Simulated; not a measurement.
Reactions of B₂GeH₆, SMILES `B[BH][GeH3]`.

Gas-phase electronic energies from the program, PBE0-D4/def2-TZVP geometries. CBS: MP2 limit from def2 TZ/QZ plus the TZ coupled-cluster correction, frozen cores. This one scheme is used for every species, atoms too. Functionals use def2-TZVPP. No spin–orbit coupling; open shells (•) take unrestricted orbitals. Spin–orbit coupling would lower the free atoms: a little for B; clearly for Ge. Bonds to Ge, Se are less sure, by a few kJ/mol each and by 10 to 20 or more in all where they break to atoms, as the def2 sets lack core-valence functions. Scalar relativity is left out up to krypton. Each species was taken in one conformer, which may not be the lowest.

| reaction | MP2/CBS(def2) (kcal/mol) | ωB97X-V (kcal/mol) | B2PLYP (kcal/mol) | CCSD(T)/CBS(def2) (kcal/mol) |
| --- | --- | --- | --- | --- |
| `B[BH][GeH3]` → 2 B• + Ge• + 6 H• | 632.2 | 642.2 | 632.6 | 635.1 |
| `B[BH][GeH3]` + `C[Si](O)(F)Cl` → `B[Si](C)(F)Cl` + `O[BH][GeH3]` | 4.4 | 3.5 | 3.8 | 3.9 |
| `B[BH][GeH3]` + NH₃ → `N[BH][GeH3]` + BH₃ | -33.0 | -31.4 | -32.3 | -31.5 |
| `B[BH][GeH3]` + `BSC` → `CS[BH][GeH3]` + `BB` | 1.1 | 1.5 | 1.9 | 1.4 |
| `B[BH][GeH3]` + `CNBN` → `CN[BH][GeH3]` + `BBN` | -7.5 | -6.8 | -6.8 | -7.6 |
| `B[BH][GeH3]` + `[SiH3][SeH]` → `[SiH3][Se][GeH3]` + `BB` | -15.1 | -13.4 | -13.2 | -13.0 |
| `B[BH][GeH3]` + H₂ → `BB` + GeH₄ | -1.8 | -4.4 | -4.5 | -2.5 |
| `B[BH][GeH3]` + ethane → `CC[BH][GeH3]` + BH₃ | 2.0 | 4.1 | 4.9 | 3.3 |
| `B[BH][GeH3]` + `OC(O)O` → `OC(O)[O][GeH3]` + `BB` | -5.2 | -5.9 | -5.5 | -4.1 |
| `B[BH][GeH3]` + `O=CCO` → `BBO` + `O=C[CH2][GeH3]` | -48.1 | -43.6 | -45.5 | -45.3 |

Largest T1 diagnostic: 0.014, for `O=CCO`.

Wall times of runs on species here (2 to 13 atoms): PBE0-D4/def2-TZVPP single point (24 runs), 0.05 to 4.2 s each; wB97X-V/def2-TZVPP single point (24 runs), 0.15 to 10 s each; PBE0-D4/def2-TZVP relaxation (24 runs), 0.15 s to 2.6 min each; CCSD(T)/def2-TZVPP single point (24 runs), 0.1 s to 6.8 min each; PBE0-D4/def2-TZVP vibrational analysis (18 runs), 0.15 s to 2.6 min each. They ran on 2 to 4 threads of various AMD EPYC, Arm Neoverse and Intel Xeon processors (where recorded). Some hosts were shared with other jobs. The program was a development build.
